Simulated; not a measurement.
Gas-phase electronic energies from the program, PBE0-D4/def2-TZVP geometries. CCSD(T)/CBS adds triple-zeta CCSD(T) − MP2 to the extrapolated MP2 energy (def2 sets, frozen cores). This one scheme is used for every species. Functionals use def2-TZVPP. B3LYP here is the variant with VWN-RPA as its local correlation; programs differ in this. One conformer a species, not always the lowest.

Consider the formal exchange of groups at the Si–B bond: `CB[SiH](O)[SiH3]` + BH₃ → `B[SiH](O)[SiH3]` + `BC`.

```json
{"level": "r2SCAN-D4", "ΔE (kJ/mol)": "-4.4", "difference from CCSD(T)/CBS": "-1.7"}
{"level": "PBE0-D4", "ΔE (kJ/mol)": "-3.3", "difference from CCSD(T)/CBS": "-0.6"}
{"level": "B2PLYP", "ΔE (kJ/mol)": "-4.7", "difference from CCSD(T)/CBS": "-2.0"}
{"level": "B3LYP", "ΔE (kJ/mol)": "-7.4", "difference from CCSD(T)/CBS": "-4.7"}
{"level": "MP2/def2-TZVPP", "ΔE (kJ/mol)": "-0.6", "difference from CCSD(T)/CBS": "2.1"}
{"level": "SCS-MP2/def2-TZVPP", "ΔE (kJ/mol)": "-1.5", "difference from CCSD(T)/CBS": "1.2"}
{"level": "CCSD(T)/def2-TZVPP", "ΔE (kJ/mol)": "-2.0", "difference from CCSD(T)/CBS": "0.7"}
{"level": "HF/def2-QZVPP", "ΔE (kJ/mol)": "-7.1", "difference from CCSD(T)/CBS": "-4.4"}
{"level": "HF/CBS(def2)", "ΔE (kJ/mol)": "-7.1", "difference from CCSD(T)/CBS": "-4.4"}
{"level": "CCSD/CBS(def2)", "ΔE (kJ/mol)": "-3.9", "difference from CCSD(T)/CBS": "-1.2"}
{"level": "CCSD(T)/CBS", "ΔE (kJ/mol)": "-2.7", "difference from CCSD(T)/CBS": "0"}
```

Largest T1 diagnostic among the species: 0.014.

In def2-TZVPP, CCSD(T) changes the Hartree–Fock value by +4.9 kJ/mol (the triples alone add +1.1 kJ/mol) and MP2 changes it by +6.3 kJ/mol. The D4 term adds +4.7 kJ/mol with B3LYP and +3.0 kJ/mol with PBE0; it sums over pairs of atoms, weighted by their polarisabilities, and B3LYP, whose exchange is more repulsive, gets the larger term.

CCSD(T)/CBS has its own doubt, a few kJ/mol and more with outer-core shells, so smaller differences from it don't rank the levels.

Wall-clock times of runs on species here (4 to 14 atoms): PBE0-D4/def2-TZVPP single point (4 runs), 0.45 to 3.8 s each on 2 to 4 threads; CCSD(T)/def2-QZVPP single point (2 runs), 4.6 to 6.5 s each on 2 threads, plus one NVIDIA H100 GPU for one of the runs; MP2/def2-QZVPP single point (2 runs), 29 s each on 2 to 4 threads; CCSD(T)/def2-TZVPP single point (4 runs), 0.85 s to 13 min each on 2 to 4 threads. The processor was Arm Neoverse V2 (where recorded). Some hosts and some GPUs were shared, so the times are rough. The program was a development build.
